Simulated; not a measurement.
One change: `CB(F)[SiH2]F` becomes `C[B](F)[AlH2]`.

PBE0-D4/def2-TZVP geometries, multiplicity 1. Each molecule was computed in one conformer, which needn't be the lowest.

| property | `CB(F)[SiH2]F` |
| --- | --- |
| HOMO energy (PBE/def2-TZVPP) / eV | -6.67 |
| HOMO–LUMO gap (B3LYP/def2-TZVPP) / eV | 6.25 |
| LUMO energy (B3LYP/def2-TZVPP) / eV | -1.59 |
| LUMO energy (ωB97M-V/def2-TZVPP) / eV | 0.64 |
| HOMO energy (PBE0/def2-TZVPP) / eV | -8.02 |
| HOMO energy (ωB97M-V/def2-TZVPP) / eV | -10.20 |

Q: What does the change do to each property? (An estimate is asked.)

A: The calculation gave: 
| property | `C[B](F)[AlH2]` | shift |
| --- | --- | --- |
| HOMO energy (PBE/def2-TZVPP) / eV | -5.89 | 0.78 |
| HOMO–LUMO gap (B3LYP/def2-TZVPP) / eV | 5.01 | -1.24 |
| LUMO energy (B3LYP/def2-TZVPP) / eV | -1.92 | -0.33 |
| LUMO energy (ωB97M-V/def2-TZVPP) / eV | -0.12 | -0.76 |
| HOMO energy (PBE0/def2-TZVPP) / eV | -7.11 | 0.91 |
| HOMO energy (ωB97M-V/def2-TZVPP) / eV | -9.23 | 0.97 |

With PBE0 the HOMO rises by 0.91 eV and the LUMO falls by 0.33 eV, so the gap narrows by about 1.24 eV. PBE moves the HOMO by 0.78 eV and ωB97M-V by 0.97 eV.

B3LYP here is the variant with VWN-RPA as its local correlation; programs differ in this.

Positive LUMOs are unbound, so they and the gaps depend on the basis.

Wall-clock times of runs on species here (9 to 10 atoms): PBE0-D4/def2-TZVPP single point (2 runs), 1.8 to 3.3 s each on 2 to 4 threads; PBE0-D4/def2-TZVP vibrational analysis, 1.9 min on 2 threads. They ran on Arm Neoverse V1 or Intel Xeon Platinum 8488C. The hosts were shared, and the program was a development build.
